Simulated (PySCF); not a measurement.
A PySCF script (with the pyscf-properties extension) for the NMR shieldings of `[SiH3]N[Si@@H](CCC)C[SeH]`, C$_{4}$H$_{15}$NSeSi$_{2}$, on a GFN2-xTB geometry:

```python
import basis_set_exchange as bse
import numpy as np
from pyscf import gto, dft
from pyscf.prop import nmr

atoms = """
C     1.833813   -1.008918   -1.259843
C     1.311388   -1.556673    0.060323
C     1.043189   -0.460241    1.087608
Si   -0.304016    0.802271    0.622114
C     0.425814    2.290867   -0.326747
Se   -0.964635    3.561634   -0.877989
N    -1.520383    0.109520   -0.386313
Si   -2.471290   -1.332510   -0.196474
H     1.074453   -0.396739   -1.740052
H     2.721999   -0.400878   -1.096378
H     2.094564   -1.821955   -1.934212
H     2.042206   -2.260094    0.470450
H     0.386764   -2.108381   -0.121161
H     1.978729    0.058661    1.303377
H     0.735638   -0.932406    2.020748
H    -0.889011    1.349596    1.866357
H     0.915541    2.006992   -1.256630
H     1.146848    2.842972    0.273635
H    -1.581638    3.685365    0.423092
H    -1.845496    0.719074   -1.122673
H    -2.254874   -2.177803   -1.375292
H    -3.886391   -0.967012   -0.090271
H    -1.997964   -1.976358    1.025527
"""
names = dict.fromkeys(["C", "Si", "Se", "N", "H"], "pcSseg-1")
basis = {el: gto.basis.parse(bse.get_basis(n, elements=[el], fmt="nwchem")) for el, n in names.items()}
mol = gto.M(atom=atoms, basis=basis, charge=0, verbose=0)
mf = dft.RKS(mol, xc="PBE0")
mf.grids.level = 2
mf.grids.alignment = dft.numint.BLKSIZE   # the property module wants whole blocks of grid points
mf.conv_tol = 1e-9
mf.kernel()

calc = nmr.RKS(mf)   # GIAO
C = mf.mo_coeff
Co = C[:, mf.mo_occ > 0]
resp = mf.gen_response(singlet=True, hermi=2)
def vind(x):   # induced exchange potential for any number of trial vectors
    d = np.einsum("pi,xij,qj->xpq", C, 2 * x.reshape(-1, C.shape[1], Co.shape[1]), Co, optimize=True)
    return np.einsum("xpq,pi,qj->xij", resp(d - d.transpose(0, 2, 1)), C, Co, optimize=True).ravel()
mo1, _ = nmr.rhf.solve_mo1(calc, with_cphf=vind)
sigma = calc.kernel(mo1)
for i, s in enumerate(sigma):   # ppm
    print("%2d %-2s %9.2f" % (i, mol.atom_pure_symbol(i), np.trace(s) / 3))
```

Question: What does it print?

Answer: 
```
 0 C     168.50
 1 C     164.88
 2 C     168.48
 3 Si    357.53
 4 C     176.37
 5 Se   1929.29
 6 N     268.17
 7 Si    405.92
 8 H      30.54
 9 H      31.04
10 H      30.50
11 H      29.93
12 H      30.11
13 H      31.24
14 H      30.50
15 H      27.01
16 H      30.66
17 H      29.75
18 H      30.35
19 H      31.54
20 H      26.81
21 H      26.81
22 H      27.14
```

These numbers come from an equivalent density-fitted implementation of the same equations, which agrees with the script to about 0.01 ppm for H and up to a few tenths of a ppm for heavy atoms, so last digits may differ.

Relativistic effects, spin–orbit coupling among them, are left out; they matter for Se and for the light atoms bonded to it.

Size and cost of the density-fitted run: 249 basis functions, 2.5 min wall time on 1 thread of an Arm Neoverse N1, shared host; peak memory 1.1 GiB.
